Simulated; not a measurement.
**A rate constant, worked out**

An elementary step of CH$_{6}$AlClO, closed shell (CH₄AlCl ([CH3][AlH][Cl]) + H₂O → CH₄AlClO ([CH3][Al]([OH])[Cl]) + H₂; Al–H, H–O broken or loosened, Al–O, H–H formed or tightened). The start structure is the complex of the reactants, bound by 0.97 eV, and the electronic barrier above it is 0.774 eV by CCSD(T) at an estimated basis limit (MP2 extrapolated from triple and quadruple zeta, plus CCSD(T) − MP2 in triple zeta). Computed with an electronic-structure code (basis: def2-TZVPP and def2-QZVPP); correlated methods freeze the cores. Extrapolation: Hartree–Fock as exp(−7.88 √X), correlation as X^−2.97. Harmonic wavenumbers at PBE0-D4/def2-TZVP, in cm⁻¹:

Start: 92, 134, 140, 177, 190, 379, 438, 474, 539, 584, 651, 680, 741, 760, 1223, 1441, 1445, 1622, 1891, 3035, 3114, 3120, 3750, 3868.

Saddle: 1214i, 76, 147, 158, 220, 363, 465, 567, 605, 660, 690, 735, 768, 1053, 1227, 1404, 1440, 1442, 1691, 1945, 3043, 3124, 3132, 3866.

Work out the transition-state-theory rate constant at 500 K from these numbers alone (harmonic vibrations; rotation, path degeneracy and anharmonicity left out), and the Wigner tunnelling factor. Use 1 cm⁻¹ = 1.2398 × 10⁻⁴ eV and k_B = 8.617 × 10⁻⁵ eV/K.

Zero-point energies, half the sums: start 30488/2 cm⁻¹ = 1.8900 eV; saddle, real modes only, 28821/2 cm⁻¹ = 1.7867 eV.
Barrier with zero-point energy: 0.774 + 1.7867 − 1.8900 = 0.6707 eV.
k_BT = 0.04309 eV, so the barrier is 15.57 k_BT.
Vibrational partition functions from the zero-point level, ln q = −Σ ln(1 − exp(−hν/k_BT)): start 7.608, saddle 6.300.
k = (k_BT/h) exp(ln q‡ − ln q) exp(−E0/k_BT), with log₁₀(k_BT/h in s⁻¹) = 13.02: log₁₀ k = 13.02 + (-1.308 − 15.57)/2.3026 = 5.69, so k ≈ 5 × 10^(5) s⁻¹.
Wigner factor: 1 + (hν‡/k_BT)²/24 = 1 + (3.49)²/24 = 1.51. A change of 1 kcal/mol (0.043 eV) in the barrier would change k by a factor of 2.7 at this temperature.

The T1 diagnostic stays at or below 0.011.

The step is the kind of ligand exchange by which a precursor binds to a hydroxyl group, or is hydrolysed, in atomic layer deposition of oxides.

Labels in which every atom is bracketed show which atoms are joined, not bond orders.

For scale, one of the runs: CCSD(T)/def2-TZVPP, 230 basis functions, launched by `dft run in.yaml --threads 4 --pin off --events-out ev --progress --plain --max-ram 9574MiB`. Time: 100 s of wall clock on 4 CPU threads of an Intel Xeon; the host was shared. Peak host memory: 3.8 GiB.
